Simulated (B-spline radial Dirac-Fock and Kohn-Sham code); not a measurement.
**Binding energies of Md⁴⁺**

System: the Md⁴⁺ ion, configuration 1s2 2s2 2p6 3s2 3p6 3d10 4s2 4p6 4d10 4f14 5s2 5p6 5d10 5f11 6s2 6p6; nuclear rms radius 5.8921 fm (A = 258).

Level of theory: Dirac-Fock ΔSCF + Breit + QED; a radial atomic solver. Correlation energy is missing from these numbers. Energies are counted from the vacuum level. Subshells whose hole state is unreliable or did not converge are left out.

All terms are in eV, carry their sign (relaxation lowers the binding energy) and add up to the binding energy; ⟨r⟩ is the mean radius of the orbital in the initial state.

| subshell | −ε (Koopmans) | relaxation | Gaunt | retardation | self-energy | vacuum polarisation | binding energy | ⟨r⟩ (bohr) |
| --- | --- | --- | --- | --- | --- | --- | --- | --- |
| 1s | 146721.3 | -114.67 | -741.24 | 72.29 | -505.11 | 146.17 | 145578.8 | 0.012 |
| 2s | 28674.4 | -68.67 | -95.18 | 7.71 | -88.48 | 25.16 | 28454.9 | 0.049 |
| 2p1/2 | 27724.2 | -75.31 | -158.89 | 13.73 | -12.40 | 4.20 | 27495.6 | 0.039 |
| 2p3/2 | 21560.2 | -67.01 | -94.95 | 23.92 | -8.26 | -0.70 | 21413.2 | 0.050 |
| 3s | 7577.4 | -39.71 | -19.75 | 1.69 | -20.79 | 5.99 | 7504.9 | 0.127 |
| 3p1/2 | 7141.5 | -41.61 | -32.47 | 2.22 | -3.50 | 1.12 | 7067.3 | 0.119 |
| 3p3/2 | 5674.3 | -37.02 | -18.84 | 5.01 | -2.30 | -0.22 | 5620.9 | 0.139 |
| 3d3/2 | 5002.9 | -41.14 | -14.36 | 1.47 | 1.18 | -0.25 | 4949.8 | 0.120 |
| 3d5/2 | 4725.2 | -39.72 | -10.17 | 1.60 | 0.50 | -0.23 | 4677.1 | 0.126 |
| 4s | 2116.2 | -19.49 | -4.83 | 0.42 | -5.74 | 1.67 | 2088.2 | 0.274 |
| 4p1/2 | 1912.3 | -19.79 | -8.01 | 0.51 | -0.87 | 0.30 | 1884.5 | 0.271 |
| 4p3/2 | 1507.7 | -17.36 | -4.17 | 1.25 | -0.55 | -0.08 | 1486.8 | 0.309 |
| 4d3/2 | 1187.9 | -17.87 | -2.56 | 0.22 | 0.36 | -0.08 | 1168.0 | 0.303 |
| 4d5/2 | 1116.1 | -17.19 | -1.53 | 0.26 | 0.19 | -0.07 | 1097.7 | 0.314 |
| 5s | 543.3 | -8.20 | -1.16 | 0.09 | -1.53 | 0.45 | 533.0 | 0.560 |
| 5p1/2 | 456.6 | -7.89 | -1.88 | 0.10 | -0.19 | 0.07 | 446.8 | 0.577 |
| 5p3/2 | 351.7 | -6.44 | -0.86 | 0.30 | -0.11 | -0.03 | 344.6 | 0.655 |
| 5d3/2 | 222.4 | -5.62 | -0.36 | 0.02 | 0.10 | -0.02 | 216.5 | 0.715 |
| 5d5/2 | 206.4 | -5.21 | -0.14 | 0.03 | 0.06 | -0.02 | 201.2 | 0.742 |
| 5f | 61.49 | -3.09 | 0.16 | -0.03 | 0.06 | -0.01 | 58.57 | 1.001 |
| 6s | 120.1 | -1.45 | -0.22 | 0.01 | -0.33 | 0.10 | 118.2 | 1.219 |
| 6p1/2 | 90.52 | -1.25 | -0.32 | 0.01 | -0.03 | 0.01 | 88.93 | 1.323 |
| 6p3/2 | 70.99 | -0.75 | -0.12 | 0.05 | -0.01 | -0.01 | 70.15 | 1.546 |

For the deepest level, K (1s), the Breit terms make up -0.460 % of the binding energy, QED -0.247 % and orbital relaxation -0.079 %.

Spin-orbit splittings: 2p 6082.3 eV, 3p 1446.4 eV, 3d 272.7 eV, 4p 397.7 eV, 4d 70.22 eV, 5p 102.2 eV, 5d 15.38 eV.

Going to the tabulated ground configuration of the next ion removes an electron from O6,7 (5f), computed at 58.57 eV. NIST lists 54.1 ± 1.9 eV as the ionisation energy of this species (theoretical), -4.47 eV from the computed value. Where a p, d or f shell is open in either ion the computed value averages over both j values and all terms, while the table refers to the lowest levels; that difference holds spin-orbit splitting (largest in heavy or highly charged ions), term energies where several electrons share open shells, and correlation, and it can reach 10 % or more.
